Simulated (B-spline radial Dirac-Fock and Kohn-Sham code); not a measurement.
## How the binding energies of Db⁷⁷⁺ add up

System: dubnium as Db⁷⁷⁺, configuration [Ar] 3d10 (predicted ground configuration); nuclear rms radius 5.9599 fm (A = 268).

Model: ΔSCF Dirac-Fock with Breit, self-energy and vacuum polarisation, finite nucleus, configuration average. Program: a radial finite-basis atomic code. No correlation. Energies are counted from the vacuum level.

All terms are in eV, carry their sign (relaxation lowers the binding energy) and add up to the binding energy; ⟨r⟩ is the mean radius of the orbital in the initial state.

```csv
subshell,−ε (Koopmans),relaxation,Breit,QED,binding energy,⟨r⟩ (bohr)
K (1s),167753.6,-65.67,-764.21,-415.15,166508.5,0.011
L1 (2s),37700.1,-22.54,-104.22,-76.12,37497.2,0.045
L2 (2p1/2),36730.8,-28.50,-173.00,-12.36,36517.0,0.036
L3 (2p3/2),29103.3,-20.56,-81.33,-11.55,28989.9,0.048
M1 (3s),13770.8,-3.58,-24.80,-18.59,13723.8,0.117
M2 (3p1/2),13340.4,-4.59,-40.05,-3.82,13291.9,0.109
M3 (3p3/2),11421.8,-2.93,-18.27,-3.77,11396.8,0.129
M4 (3d3/2),10795.8,-4.48,-17.72,0.67,10774.2,0.110
M5 (3d5/2),10437.4,-3.77,-12.28,-0.13,10421.2,0.115
```

For the deepest level, K (1s), the Breit terms make up -0.459 % of the binding energy, QED -0.249 % and orbital relaxation -0.039 %.

Spin-orbit splittings: 2p 7527.1 eV, 3p 1895.1 eV, 3d 353.0 eV.

Going to the tabulated ground configuration of the next ion removes an electron from M5 (3d5/2), computed at 10421.2 eV. NIST lists 10420 ± 120 eV as the ionisation energy of this species (theoretical), -1.18 eV from the computed value, within the stated uncertainty.
